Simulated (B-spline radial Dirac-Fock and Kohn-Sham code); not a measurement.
# The Ni-like isoelectronic sequence (28 electrons), Z = 86 to 101

The computed values come from a B-spline atomic structure program: Dirac-Fock ΔSCF + Breit + QED. Binding energies in eV, tabulated ground configurations ([Ar] 3d10 throughout). Electron correlation is not included.

```tsv
ion	2s	2p1/2	3s	outermost level	NIST ionisation energy
Rn⁵⁸⁺	21525.9	20821.6	7743.2	6168.9 (3d5/2)	6169 ± 6
Fr⁵⁹⁺	22204.5	21486.2	8001.0	6365.2 (3d5/2)	6365 ± 7
Ra⁶⁰⁺	22898.3	22165.9	8264.4	6564.5 (3d5/2)	6565 ± 10
Ac⁶¹⁺	?	?	?	?	?
Th⁶²⁺	24333.5	23572.6	8808.2	6972.3 (3d5/2)	6972 ± 15
Pa⁶³⁺	25076.6	24300.4	9089.1	7180.7 (3d5/2)	7181 ± 19
U⁶⁴⁺	25834.8	25044.9	9375.6	7392.3 (3d5/2)	7393 ± 24
Np⁶⁵⁺	26612.6	25806.9	9668.8	7606.9 (3d5/2)	7610 ± 30
Pu⁶⁶⁺	27406.0	26586.6	9967.8	7824.5 (3d5/2)	7830 ± 40
Am⁶⁷⁺	28219.1	27384.7	10273.5	8045.2 (3d5/2)	8040 ± 40
Cm⁶⁸⁺	29052.4	28201.8	10586.1	8269.0 (3d5/2)	8270 ± 50
Bk⁶⁹⁺	29904.2	29038.4	10905.3	8495.9 (3d5/2)	8500 ± 50
Cf⁷⁰⁺	30775.8	29895.1	11231.3	8725.8 (3d5/2)	8730 ± 60
Es⁷¹⁺	31668.5	30772.6	11564.5	8958.8 (3d5/2)	8960 ± 60
Fm⁷²⁺	32582.0	31671.5	11904.9	9194.8 (3d5/2)	9200 ± 70
Md⁷³⁺	33518.1	32592.8	12252.9	9433.9 (3d5/2)	9430 ± 90
```

Question: Fill in the row of Ac⁶¹⁺.

Answer: 2s 23608.4, 2p1/2 22861.3, 3s 8533.5, outermost 6766.8 (3d5/2), NIST 6767 ± 12 eV.

NIST's values are for the lowest levels; a dash marks a value that is missing or belongs to another shell. Their kind here: theoretical.
